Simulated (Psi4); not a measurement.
C$_{8}$H$_{9}$, charge +1, singlet, at a GFN2-xTB geometry (a state made from the parent by changing its charge); WB97M-V/STO-3G run with Psi4.

Psi4 was given this input:
```
memory 2 GB

molecule mol {
1 1
  C    -2.844643    0.046497    0.040606
  C    -1.484837    0.022256    0.022423
  C    -0.767213   -1.124167   -0.469410
  C     0.594768   -1.137059   -0.484735
  C     1.338648   -0.029430   -0.018316
  C     2.804917   -0.040427   -0.039321
  C     0.647402    1.107108    0.466270
  C    -0.712654    1.143383    0.491092
  H    -3.429111   -0.790144   -0.311220
  H    -3.389244    0.903722    0.406597
  H    -1.332657   -1.972902   -0.824465
  H     1.125854   -2.001671   -0.854636
  H     3.211639   -1.015491   -0.292124
  H     3.208882    0.298395    0.916414
  H     3.162100    0.687178   -0.774959
  H     1.221441    1.950962    0.820080
  H    -1.237232    2.010986    0.862656
}

set basis sto-3g
set reference rks

energy('wb97m-v')
print_variables()
```

### Question
What does Psi4 print? Leave out banner, timings and long lists.

### Answer

```
   => Loading Basis Set <=

    Name: STO-3G
    Role: ORBITAL
    Keyword: BASIS

         ---------------------------------------------------------
                                   SCF
               by Justin Turney, Rob Parrish, Andy Simmonett
                          and Daniel G. A. Smith
                              RKS Reference
         ---------------------------------------------------------

  ==> Geometry <==

    Molecular point group: c1
    Full point group: C1

    Geometry (in Angstrom), charge = 1, multiplicity = 1:

       Center              X                  Y                   Z               Mass
    ------------   -----------------  -----------------  -----------------  -----------------
         C           -2.820642113664     0.047167761050     0.040118262540    12.000000000000
         C           -1.460836113664     0.022926761050     0.021935262540    12.000000000000
         C           -0.743212113664    -1.123496238950    -0.469897737460    12.000000000000
         C            0.618768886336    -1.136388238950    -0.485222737460    12.000000000000
         C            1.362648886336    -0.028759238950    -0.018803737460    12.000000000000
         C            2.828917886336    -0.039756238950    -0.039808737460    12.000000000000
         C            0.671402886336     1.107778761050     0.465782262540    12.000000000000
         C           -0.688653113664     1.144053761050     0.490604262540    12.000000000000
         H           -3.405110113664    -0.789473238950    -0.311707737460     1.007825032230
         H           -3.365243113664     0.904392761050     0.406109262540     1.007825032230
         H           -1.308656113664    -1.972231238950    -0.824952737460     1.007825032230
         H            1.149854886336    -2.001000238950    -0.855123737460     1.007825032230
         H            3.235639886336    -1.014820238950    -0.292611737460     1.007825032230
         H            3.232882886336     0.299065761050     0.915926262540     1.007825032230
         H            3.186100886336     0.687848761050    -0.775446737460     1.007825032230
         H            1.245441886336     1.951632761050     0.819592262540     1.007825032230
         H           -1.213231113664     2.011656761050     0.862168262540     1.007825032230

  Running in c1 symmetry.

  Rotational constants: A =      0.17626  B =      0.05205  C =      0.04048 [cm^-1]
[...]
   @DF-RKS iter   3:  -306.21953808007908   -4.66170e-03   4.48673e-04 DIIS/ADIIS
   @DF-RKS iter   4:  -306.21986414949180   -3.26069e-04   1.18176e-04 DIIS/ADIIS
   @DF-RKS iter   5:  -306.21989799524141   -3.38457e-05   4.81235e-05 DIIS
   @DF-RKS iter   6:  -306.21990242296050   -4.42772e-06   1.23614e-05 DIIS
   @DF-RKS iter   7:  -306.21990299308590   -5.70125e-07   2.58930e-06 DIIS
   @DF-RKS iter   8:  -306.21990300986641   -1.67805e-08   9.32123e-07 DIIS
  Energy and wave function converged.

  ==> Post-Iterations <==

   Electrons on quadrature grid:
      Ntotal   =   55.9999485874 ; deviation = -5.141e-05

    Orbital Energies [Eh]
    ---------------------

    Doubly Occupied:

[...]
      28A     -0.510891

    Virtual:

[...]
    Final Occupation by Irrep:
              A
    DOCC [    28 ]
    NA   [    28 ]
    NB   [    28 ]

  @DF-RKS Final Energy:  -306.21990300986641

   => Energetics <=

    Nuclear Repulsion Energy =            332.6383796330975997
    One-Electron Energy =               -1059.7178560118188670
    Two-Electron Energy =                 453.0700805098882142
    DFT Exchange-Correlation Energy =     -32.4260511378942198
    Empirical Dispersion Energy =           0.0000000000000000
    VV10 Nonlocal Energy =                  0.2155439968607787
    Total Energy =                       -306.2199030098664139

Computation Completed

Properties will be evaluated at   0.000000,   0.000000,   0.000000 [a0]

Properties computed using the SCF density matrix

 Multipole Moments:

 ------------------------------------------------------------------------------------
     Multipole            Electronic (a.u.)      Nuclear  (a.u.)        Total (a.u.)
 ------------------------------------------------------------------------------------

 L = 1.  Multiply by 2.5417464519 to convert [e a0] to [Debye]
 Dipole X            :         -3.5098606            2.5852408           -0.9246198
 Dipole Y            :         -0.0153451            0.0722525            0.0569074
 Dipole Z            :          0.0541273           -0.0525420            0.0015853
 Magnitude           :                                                    0.9263708

 ------------------------------------------------------------------------------------

  Variable Map:
  ----------------------------------------------------------------------------
[...]
  Array Variable Map:
  ----------------------------------------------------------------------------
[...]
[...]
```
